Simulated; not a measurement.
Results of a calculation; reference values are marked as such.
All-electron atom: Rg in [Rn] 5f14 6d10 7s1 (a chosen configuration; the ground configuration is not known). Code: a radial shooting solver on a logarithmic mesh with Libxc functionals. Model: Dirac Kohn-Sham, LDA (Slater exchange, Perdew-Zunger correlation), spin-unpolarised, spherical densities, point nucleus.

Normalised radial functions P(r) = r R(r) (large component), r in bohr:

r	5f5/2	6p3/2
0.000616	0.0000	0.0012
0.0008416	0.0000	0.0022
0.00115	0.0000	0.0038
0.001571	0.0000	0.0065
0.002146	0.0000	0.0112
0.002932	0.0000	0.0189
0.004005	0.0000	0.0313
0.005471	0.0001	0.0508
0.007475	0.0003	0.0797
0.01021	0.0007	0.1193
0.01395	0.0021	0.1666
0.01906	0.0058	0.2093
0.02604	0.0157	0.2206
0.03557	0.0405	0.1618
0.0486	0.0970	0.0073
0.06639	0.2105	-0.1988
0.0907	0.3989	-0.2986
0.1239	0.6273	-0.1140
0.1693	0.7496	0.2708
0.2313	0.5383	0.3846
0.3159	-0.1019	-0.0799
0.4316	-0.8896	-0.5708
0.5897	-1.3026	-0.2667
0.8056	-1.1302	0.5977
1.101	-0.6610	1.0664
1.503	-0.2662	0.8425
2.054	-0.0720	0.3917
2.806	-0.0122	0.1100
3.834	-0.0011	0.0172
5.237	0.0000	0.0013
7.155	0.0000	0.0000

5f5/2: eigenvalue -65.547 eV, 1 radial node at r = 0.303 bohr, <r> = 0.724 bohr, 90 % of the charge inside 1.09 bohr. 6p3/2: eigenvalue -48.373 eV, 4 radial nodes at r = 0.0492, 0.136, 0.304, 0.653 bohr, <r> = 1.27 bohr, 90 % of the charge inside 1.82 bohr.

Cost: the calculation behind this took 0.26 s on one thread (processor not recorded).
